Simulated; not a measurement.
Geometry (Å), basis def2-TZVPD:
```xyz
4

Si    -1.75971     0.01797    -0.00365
I      0.55885    -0.00571     0.00116
H     -2.47848     1.29881    -0.00644
H     -2.50449    -1.24791    -0.00390
```

Output of a run of the program:

```
WARN dft: RAYON_NUM_THREADS=1 ignored (pool sized by the plan → 1); use --threads N
Functional definition: B2GP-PLYP
integrals: 0.09 GiB planned
944 factors; integrals over basis functions are off by at most 9.6e-4 eV
mean field: 0.46 GiB planned
mean field evaluation 1: about -15985.9468 eV, gradient 1.5e1 eV
mean field evaluation 2: about -15986.0459 eV, gradient 1.5e1 eV
mean field evaluation 4: about -15986.6436 eV, gradient 2.1e0 eV
mean field evaluation 8: about -15986.6527 eV, gradient 2.2e-2 eV
mean field evaluation 16: about -15986.6527 eV, gradient 2.8e-5 eV
mean field -15986.65272213 eV, -587.4986513957 hartree, gradient 2.8e-6 eV, S^2 0.000000; 0 other end points of the search recorded, 0 dependent functions left out
14 core orbitals not correlated
reference -15986.65281985 eV, -587.4986549868 hartree; 6, 6 occupied and 100, 100 virtual orbitals, 944 factors
second order -7.41185616 eV of doubles, -0.00000000 eV of singles
Total energy: -15989.32108806 eV, -587.5967120352 hartree
```

Problem. Write an input that produces this run.

Solution. This is not unique; one that fits is 
Input:
```yaml
crystal:
  periodic: [false, false, false]
  atoms:
    - {symbol: Si, position_ang: [-1.75970509, 0.01797307, -0.00365181]}
    - {symbol: I, position_ang: [0.55884607, -0.00570788, 0.00115974]}
    - {symbol: H, position_ang: [-2.47847676, 1.29880875, -0.00643869]}
    - {symbol: H, position_ang: [-2.50449345, -1.24791426, -0.00390218]}
basis:
  gaussian:
    orbitals: def2-TZVPD
hamiltonian:
  xc: {name: B2GP-PLYP}
total_charge: 1
magnetization: {spin_polarized: false}
correlation: {electrons: outside_noble_gas}
```
